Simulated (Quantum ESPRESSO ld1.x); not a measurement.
Am, 95 electrons, occupied as [Rn] 5f7 7s2 (the NIST ground configuration). Calculated with ld1.x of Quantum ESPRESSO 7.5: scalar-relativistic Kohn-Sham, LDA (Slater exchange, Perdew-Zunger correlation), spin-polarised, spherical densities, point nucleus; open shells are filled with parallel spins first.

X-ray form factor f0, the Fourier transform of the density (f0(0) = 95):

sin(theta)/lambda (1/angstrom)  f0 (electrons)
0.05                                    93.372
0.1                                     89.542
0.15                                    84.976
0.2                                     80.267
0.25                                    75.630
0.3                                     71.230
0.4                                     63.494
0.5                                     57.141
0.6                                     51.828
0.8                                     43.327
1                                       36.867
1.25                                    30.634
1.5                                     25.638
2                                       18.527

Run time: the calculation behind this took 1.1 s of wall time on one thread of Intel Xeon at 2.6 GHz. The host was shared with other jobs.
